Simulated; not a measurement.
Spin states of Li(Me), started from a rough parent molecule geometry. Each multiplicity (1, 3) was relaxed separately, from its own r2SCANh/def2-TZVP geometry; that of the singlet:

```xyz
5

Li    -1.2855    -0.7522    -1.0697
C      0.0930     0.0546     0.0770
H      0.6818    -0.6857     0.6343
H     -0.3169     0.7320     0.8374
H      0.8277     0.6514    -0.4791
```

Charge 0. Energies are electronic, without zero-point terms. Runs at multiplicity 5 are not shown (unconverged, doubtful or too high), so this orders the listed states alone. The multiplicity alone is fixed; the spatial state is the one that the search reached.

Results with frozen-core CCSD(T)/def2-TZVP (restricted for the singlet, unrestricted otherwise):

| state | ΔE (kcal/mol) | <S²> of the reference | point group | bonding | Hessian |
|---|---|---|---|---|---|
| singlet | 0.0 | 0.00 | C3v | same bonds | minimum |
| triplet | 44.7 | 2.01 | Cs | separated CH3 + Li (closest contact Li···C 5.6 Å), [CH3].[Li] | very flat minimum (lowest mode 15 cm⁻¹; its symmetry is not resolved) |

- singlet: distances Li1–C2 1.976 Å.
- triplet: Bonds (Å): C2–H3 1.081, C2–H4 1.081, C2–H5 1.081; angles (°): H3–C2–H4 120.0, H3–C2–H5 120.0, H4–C2–H5 120.0; closest contact between the pieces: Li1···C2 5.61.

Frozen core orbitals: 1, fewer than the noble-gas cores hold.
triplet: Which piece holds the spin is not read from the run.
triplet: Distances between the pieces and their soft modes are only loosely converged.
